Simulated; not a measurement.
PBE against PBE0 for [HfCl3]+, multiplicity 1. Each level is taken at its own relaxed geometries (where no basis is named, def2-TZVP with def2 ECPs; DFT functionals carry a dispersion term only where D3 is named).

The structure compared is the lowest at PBE0 among those that both levels reach and that pass the checks made (modes over 15 cm⁻¹, clear bonding, no singlet with degenerate open orbitals and, where defined, T1 under 0.022 for singlets or 0.03 for open shells and <S²> within 0.1 of the pure value). Its geometry at PBE0:

```xyz
4

Hf     0.1736     0.5028     0.2053
Cl     1.9480    -0.6548    -0.5702
Cl    -0.8298    -0.6812     1.8428
Cl    -1.2919     0.8332    -1.4780
```
Charge +1, spin multiplicity 1.

```
quantity                                 PBE   PBE0  PBE − PBE0
-------------------------------------  -----  -----  ----------
mean Cl–Hf bond (Å)                    2.268  2.256      +0.012
highest mode (cm⁻¹)                      426    442         -16
harmonic zero-point energy (kcal/mol)   2.27   2.33       -0.06
```

The ab initio and DFT runs are restricted. Only some starts were tried; other isomers or loose complexes may lie lower. Modes are matched by rank, not by symmetry. 

PBE0 is itself an approximate functional, so these are differences between two approximations. Differences are taken before rounding.
Like structures have the same bonds, angles within 12° and torsions within 30°; open shells and d-metal species must also agree within 0.045 Å and 12 % in the top mode, and such a diatomic may not be both longer by over 0.015 Å and stiffer by over 3 % at one level, to screen out the grossest mismatches of electronic state.
Spin–orbit coupling is left out, which matters for heavy atoms.
Bonds are judged by distance (1.2 times the sum of covalent radii, 1.32 for bridging hydrogen, 1.5 where pieces are held stiffly; atoms across a flat four-ring of two O, N, S or halogen bridges, and doubly bridged s-block atoms, are not joined).
